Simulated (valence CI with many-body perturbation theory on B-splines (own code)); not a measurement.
## Ac48+: what each term of the Hamiltonian does

Computed by relativistic CI+MBPT: five valence electrons over a frozen Dirac-Fock core [Kr], a basis of 7 s, 7 p, 8 d, 6 f, 4 g, 1 h functions for each j, with the one-electron correlation potential Σ1 (screened to all orders), the two-electron term Σ2, the three-electron term Σ3, Breit, model QED; selected single and double excitations, second order for the rest (own B-spline code, finite nucleus).

The last digits are not significant, and no measured levels were compared; by estimate large intervals hold to a few tenths of a per cent, small ones and those within an open d or f shell to about a per cent. The list stops below the first excitations out of the core. Only levels of the ground parity were solved; by the run's estimate the other parity begins above the list, which can be wrong where configurations are misplaced.

Each rung adds one term. CI alone is the Dirac-Coulomb CI over the frozen core; QED comes last and gives the full result, which names the levels. Energies are above (4d3/2^4 4d5/2) J=5/2 on the same rung, in cm⁻¹.

Levels are named by their leading jj configuration (3d3/2^4 stands for four electrons in 3d with j = 3/2), which in mixed levels can hold well under half, so a name can repeat and another be missing. Letters in brackets count levels of one name in rising energy.

```tsv
Level	CI alone	Σ1	Σ2	Σ3	Breit	QED	Full
(4d3/2^3 4d5/2^2) J=5/2 [a]	333754	+1258	+2098	+1080	-6508	+956	332638
(4d3/2^3 4d5/2^2) J=7/2 [a]	385279	+1264	-342	-80	-7412	+948	379657
(4d3/2^3 4d5/2^2) J=3/2 [a]	389529	+1258	+1175	-379	-6164	+949	386367
(4d3/2^3 4d5/2^2) J=11/2	399221	+1286	-2151	-223	-9455	+947	389625
(4d3/2^3 4d5/2^2) J=9/2	417678	+1289	-2031	-467	-8371	+954	409052
(4d3/2^3 4d5/2^2) J=5/2 [b]	430713	+1289	-1129	-648	-7455	+962	423732
(4d3/2^3 4d5/2^2) J=1/2	445266	+1313	-466	-970	-6620	+978	439500
(4d3/2^3 4d5/2^2) J=7/2 [b]	449645	+1291	-2489	-1552	-7566	+953	440284
(4d3/2^3 4d5/2^2) J=3/2 [b]	518128	+1318	+557	-2095	-6203	+984	512689
(4d3/2^2 4d5/2^3) J=5/2 [a]	711442	+2493	+3669	+595	-12856	+1892	707236
(4d3/2^2 4d5/2^3) J=7/2 [a]	752753	+2527	+1043	-94	-14004	+1902	744128
(4d3/2^2 4d5/2^3) J=11/2	762421	+2548	-646	-81	-16032	+1902	750111
(4d3/2^2 4d5/2^3) J=9/2 [a]	767135	+2535	-52	-344	-15104	+1901	756070
(4d3/2^2 4d5/2^3) J=1/2 [a]	779007	+2534	+1434	-598	-12686	+1903	771594
(4d3/2^2 4d5/2^3) J=13/2	790777	+2567	-2472	-600	-17732	+1901	774441
(4d3/2^2 4d5/2^3) J=3/2 [a]	785006	+2511	+4571	-961	-12871	+1906	780162
(4d3/2^2 4d5/2^3) J=5/2 [b]	793075	+2534	+726	-981	-13823	+1903	783433
(4d3/2^2 4d5/2^3) J=9/2 [b]	818386	+2531	+1671	-1271	-14773	+1905	808449
(4d3/2^2 4d5/2^3) J=7/2 [b]	830280	+2554	-1422	-1714	-15046	+1904	816556
```

The middle columns are the shifts that each term adds.

Task: How does the ionisation energy move along the ladder, and which term matters most?

Result: CI alone 2636.1, + Σ1 2638.9, + Σ2 2642.6, + Σ3 2642.6, + Breit 2641.3, + QED 2641.4 eV. The largest step is Σ2, 3.7 eV. NIST lists 2639 ± 4 eV (theoretical).

The calculation behind this took 3.9 min of wall time on one thread of Intel Xeon Platinum 8488C (Sapphire Rapids). The host was shared with other jobs, which can slow a run.
